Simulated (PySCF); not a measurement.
## Finite-field polarisability of Ar⁺ (argon, charge +1)

[Ne] 3s2 3p5, 2P determinant. All numbers are calculated (PySCF 2.14, the spin-free X2C one-electron Hamiltonian (Gaussian nucleus), in dyall-av3z (19s12p3d2f, 84 functions)). Frozen: [Ne]. Energy changes in a uniform field (μhartree):

```csv
axis,F (au),HF,MP2,CCSD,CCSD(T)
x,0.0055,-99.616,-99.935,-99.615,-99.761
x,0.011,-398.492,-399.772,-398.493,-399.077
y,0.0054,-98.746,-99.739,-99.542,-99.764
y,0.0108,-395.043,-399.023,-398.232,-399.122
```

By symmetry the remaining axis equals y.

(1) Derive α along x at CCSD(T) from the two fields.

(2) And the mean polarisability at each level?

Results:

(1) With ΔE = −αF²/2 − γF⁴/24, α = −(16 ΔE(F) − ΔE(2F))/(6F²) = 6.596 bohr³.

(2) The components xx, yy, zz at CCSD(T) are 6.596, 6.842, 6.842, the third axis being equal by symmetry to one of the two computed. Means: HF 6.710, MP2 6.763, CCSD 6.747, CCSD(T) 6.760 bohr³.
